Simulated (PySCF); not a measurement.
Species: C4H10Ge.
Numbering: `[CH3:1][CH2:2]/[CH:3]=[CH:4]/[GeH3:5]` (hydrogens: H6, H7, H8 on C1; H9, H10 on C2; H11 on C3; H12 on C4; H13, H14, H15 on Ge5)

Cartesian coordinates in Å at the PBE0-D3(BJ)/def2-SVP level; atoms count from 1:
```
atom  x, y, z in Å
C1    -2.3817   -0.4589   -0.2506
C2    -1.4035    0.6444    0.1416
C3     0.0234    0.2767   -0.1238
C4     1.0050    0.2403    0.7865
Ge5    2.8267   -0.2533    0.3637
H6    -2.2118   -1.3685    0.3456
H7    -2.2708   -0.7331   -1.3119
H8    -3.4239   -0.1412   -0.0961
H9    -1.5255    0.9047    1.2057
H10   -1.6436    1.5582   -0.4324
H11    0.2509    0.0091   -1.1665
H12    0.7637    0.5041    1.8251
H13    3.2716   -1.4745    1.1934
H14    2.9086   -0.5990   -1.1352
H15    3.7994    0.9029    0.6720
```

All values: PBE0/pcSseg-1 and B3LYP/def2-SVPD (PySCF, non-relativistic), on one gas-phase PBE0-D3(BJ)/def2-SVP geometry that isn't relaxed in the solvent. The solvent is an IEF-PCM continuum (Bondi radii, 1.10 Å for H, scaled by 1.2). Specific hydrogen bonds and non-electrostatic terms are outside this model. Spin–orbit coupling is left out although an atom past zinc is present.

Gas phase at PBE0/pcSseg-1: HOMO -7.47 eV, LUMO -0.08 eV, dipole 1.17 D.

**Question.** What does the continuum do to the energy, the frontier levels and the dipole at PBE0/pcSseg-1 in dichloromethane and water?

**Answer.** 
```csv
solvent,ε,E(solvent) − E(gas) (kcal/mol),polarisation term (kcal/mol),distortion of the solute (kcal/mol),HOMO (eV),LUMO (eV),dipole (D)
dichloromethane,8.93,-1.09,-1.17,0.08,-7.42,-0.02,1.42
water,78.36,-1.30,-1.42,0.12,-7.43,-0.03,1.47
```

The first energy column is the sum of the next two and covers electrostatics alone. From dichloromethane to water the lowering changes by a factor 1.20, Onsager's factor (ε − 1)/(2ε + 1) by 1.17 and ε itself by 8.8.

**Question.** Which radius a makes the point-dipole formula ΔE = −[(ε − 1)/(2ε + 1)]·μ²/a³ give the value in water, with the gas-phase dipole?

**Answer.** μ = 0.461 au and |ΔE| = 0.00207 Eh give a = 1.95 Å; the farthest nucleus lies 3.94 Å from the centroid of the nuclei, so such a sphere wouldn't even hold the nuclei. The formula assumes a rigid point dipole at the centre of a sphere.

**Question.** Give the dipole vector in the frame of the coordinates (D, pointing from negative to positive charge), gas and water.

**Answer.** Gas (-1.15, 0.21, -0.07), solvent (-1.43, 0.29, -0.13). Its length changes by +25 % and its direction by 2°.

**Question.** Which Hirshfeld charges (PBE0/pcSseg-1) respond most in dichloromethane (means over atoms taken as equivalent)?

**Answer.** 
| atoms | environment | gas (e) | solvent (e) | change |
| --- | --- | --- | --- | --- |
| C4 | alkene CH carbon | -0.146 | -0.152 | -0.006 |
| H11 | vinylic hydrogen | +0.039 | +0.043 | +0.004 |
| H12 | vinylic hydrogen | +0.038 | +0.041 | +0.003 |
| Ge5 | germanium bonded to C and 3 H | +0.292 | +0.289 | -0.003 |
| H9/H10 | methylene hydrogen | +0.042 | +0.045 | +0.003 |
| H13/H14/H15 | Ge–H hydrogen | -0.074 | -0.075 | -0.001 |
| H6/H7/H8 | methyl hydrogen | +0.040 | +0.041 | +0.001 |
| C1 | methyl carbon | -0.112 | -0.113 | -0.001 |

**Question.** Which Mayer bond orders change most in dichloromethane?

**Answer.** 
```csv
bond,length (Å),gas,solvent,change
C3–C4,1.339,1.853,1.841,-0.012
C4–Ge5,1.934,0.909,0.916,+0.007
C2–H10,1.106,0.936,0.934,-0.002
C4–H12,1.098,0.945,0.943,-0.002
C1–H7,1.102,0.966,0.965,-0.001
C1–H8,1.100,0.966,0.965,-0.001
C2–H9,1.102,0.954,0.953,-0.001
Ge5–H15,1.542,0.947,0.946,-0.001
```

Gas phase at B3LYP/def2-SVPD: HOMO -7.24 eV, LUMO -0.38 eV, dipole 1.19 D.

**Question.** What does the continuum do to the energy, the frontier levels and the dipole at B3LYP/def2-SVPD in dichloromethane?

**Answer.** 
```json
{"solvent": "dichloromethane", "ε": "8.93", "E(solvent) − E(gas) (kcal/mol)": "-0.97", "polarisation term (kcal/mol)": "-1.06", "distortion of the solute (kcal/mol)": "0.09", "HOMO (eV)": "-7.17", "LUMO (eV)": "-0.28", "dipole (D)": "1.47"}
```

**Question.** How does the static polarisability (B3LYP/def2-SVPD, frozen core, with the continuum's full static response) change?

**Answer.** 
```csv
medium,isotropic (au),principal values (au),⟨r²⟩ of the electrons (bohr²)
gas,85.7,"69.6, 74.4, 113.3",1237.1
dichloromethane,111.1,"92.5, 100.1, 140.7",1236.8
```

The isotropic value in dichloromethane is 1.30 times the gas-phase one; no cavity-field correction is applied. ⟨r²⟩ is taken about the centre of nuclear charge.

Wall time of the runs with 15 atoms in the input: PBE0/pcSseg-1 NMR shielding (3 runs), 18 to 24 s each; TDDFT B3LYP/def2-SVPD (2 runs), 31 s to 2.3 min each. They ran on one thread of Arm Neoverse V2. This isn't a like-for-like benchmark. The hosts were shared, so the times are rough.
